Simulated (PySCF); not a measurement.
# [AtO4]-, singlet: structure and spectrum

These are results of PBE0 in PySCF with At def2-SVPD with ECP60, O def2-SVPD; scalar-relativistic core potentials, no spin–orbit coupling; density-fitted integrals, not measurements.

The structure is a minimum.

Coordinates in bohr (charge -1 multiplicity 1):
```
At    0.0000    0.0000    0.0000
O     2.1253    2.1253   -2.1253
O    -2.1253   -2.1253   -2.1253
O     2.1253   -2.1253    2.1253
O    -2.1253    2.1253    2.1253
```

* Point group: Td
* Bond lengths: At–O 1.948 Å (×4)
* Bond angles: O–At–O 109.5° (×6)
* Lowest empty level: -0.03 eV
* Zero-point energy: 23.4 kJ/mol
* Dipole moment about the centre of mass: 0.00 D
* Principal quadrupole moments (Buckingham, traceless) about the centre of mass: 0.00, 0.00, 0.00 D Å
* Heat capacity Cp at 298.15 K: 84.9 J/(mol K)
* Principal polarisabilities: 71.7, 71.7, 71.7 bohr³
* Entropy at 298.15 K and 1 bar: 315.7 J/(mol K)
* Rotational constants: 0.1042, 0.1042, 0.1042 cm⁻¹
* Highest occupied level: -4.22 eV
* Enthalpy at 298.15 K above 0 K: 17.99 kJ/mol
* Rotational symmetry number: 12

Harmonic modes (masses in u: At 209.987, O 15.995):
```tsv
symmetry	ω (cm⁻¹)	IR (km/mol, summed over degenerate members)
e	201	0.0
t2	240	147
a1	694	0.0
t2	700	250
```

In Td the vibrations span e + 2t2 + a1. The a1, e modes carry no infrared intensity, as symmetry demands.

Charges (e); Mulliken and Löwdin values are unreliable with diffuse functions:
```
    atom  Mulliken  Löwdin  polar tensor  Mayer order to At1
     At1      2.75    2.45          1.77                   –
O2,3,4,5     -0.94   -0.86         -0.69                0.98
```

Mulliken populations on At1 (electrons outside its core potential): s 3.44, p 8.30, d 10.51.

Counting electrons, astatine keeps none of its valence electrons outside its bonds, so the VSEPR class is AX4 and the expected shape is tetrahedral (Td), as computed.

This need not be the most stable arrangement of these atoms. No spin–orbit coupling is included, which matters more the heavier the element.

The final relaxation and frequency run took 23 s on 4 threads of a shared Arm Neoverse V2 host, with 127 basis functions and 6 gradients; the process peaked at 1.6 GiB.
